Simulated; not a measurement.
Consider the ligand exchange at a P–N bond: `C[SiH2]N[PH][AlH2]` + NH₃ → `N[PH][AlH2]` + `C[SiH2]N`.

Computed with an electronic-structure code on PBE0-D4/def2-TZVP structures; ΔE is electronic, products minus reactants. CCSD(T)/CBS adds triple-zeta CCSD(T) − MP2 to the extrapolated MP2 energy (def2 sets, frozen cores). This one scheme is used for every species. Functionals use def2-TZVPP. One conformer a species, not always the lowest.

`C[SiH2]N[PH][AlH2]`:

Cartesian coordinates in Å:
```
C 1.870 1.403 0.331
Si 1.658 -0.372 -0.190
N 0.004 -0.883 -0.065
P -1.250 -0.108 -0.930
Al -3.170 -0.263 0.360
H 2.913 1.713 0.219
H 1.576 1.543 1.373
H 1.256 2.059 -0.291
H 2.421 -1.293 0.698
H 2.164 -0.527 -1.583
H -0.194 -1.730 0.442
H -1.628 -1.046 -1.937
H -3.059 -0.495 1.927
H -4.562 0.000 -0.355
```

NH₃:

```xyz
4

N     0.096   -0.116   -0.238
H    -0.911   -0.190   -0.163
H     0.489   -0.563    0.580
H     0.326    0.869   -0.179
```

`N[PH][AlH2]`:

Z-matrix (Å, degrees):
```
N
P 1 1.710
H 1 1.007 2 119.7
H 1 1.008 2 114.2 3 -135.4
Al 2 2.315 1 105.5 3 -56.1
H 2 1.432 1 106.6 3 45.7
H 5 1.588 2 116.5 1 164.3
H 5 1.587 2 121.6 1 -21.2
```

`C[SiH2]N`:

Cartesian coordinates in Å:
```
C -1.392 -0.117 -0.069
Si 0.331 0.305 0.526
N 1.631 -0.177 -0.494
H -2.142 0.231 0.648
H -1.516 -1.196 -0.187
H -1.604 0.355 -1.032
H 0.547 -0.354 1.843
H 0.426 1.783 0.679
H 1.900 -1.144 -0.561
H 1.819 0.313 -1.353
```

```csv
level,ΔE (kJ/mol)
LDA (SPW92),8.9
revPBE-D4,15.7
B2PLYP,9.0
r2SCAN0,8.9
BHLYP,4.8
LC-ωPBE,5.6
MP2/def2-SVP,18.2
HF/def2-TZVPP,3.6
```

**Question.** What does CCSD(T)/CBS give? (Best estimate.)

**Answer.** The calculation gave: +13.9 kJ/mol. The listed levels differ from it by -5.0, 1.8, -4.9, -5.0, -9.1, -8.3, 4.3, -10.3 kJ/mol.

Largest T1 diagnostic among the species: 0.013.

At CCSD(T), def2-SVP lies +3.9 kJ/mol from the extrapolated value and def2-TZVPP +0.7 kJ/mol. In def2-TZVPP, CCSD(T) changes the Hartree–Fock value by +11.0 kJ/mol (the triples alone add +2.1 kJ/mol) and MP2 changes it by +12.5 kJ/mol. Leaving LDA and LC-ωPBE aside and taking each functional with its dispersion term where it has one, the values spread over 6.7 kJ/mol, from B2PLYP to revPBE-D4.

CCSD(T)/CBS has its own doubt, a few kJ/mol and more with outer-core shells, so smaller differences from it don't rank the levels.

Wall times of runs on species here (4 to 14 atoms): CCSD(T)/def2-SVP single point (4 runs), 0.51 to 8.5 s each; revPBE-D4/def2-TZVPP single point (4 runs), 0.56 to 3.4 s each; PBE-D4/def2-TZVPP single point (4 runs), 1.1 to 4.2 s each; PBE0-D4/def2-TZVPP single point (4 runs), 0.46 to 5.5 s each; CCSD(T)/def2-TZVPP single point (4 runs), 1.6 s to 17 min each; PBE0-D4/def2-TZVP vibrational analysis (4 runs), 7.5 s to 4.6 min each. They ran on 2 to 4 threads of various AMD EPYC and Arm Neoverse processors (where recorded). Some hosts were shared, so the times are rough. The program was a development build.
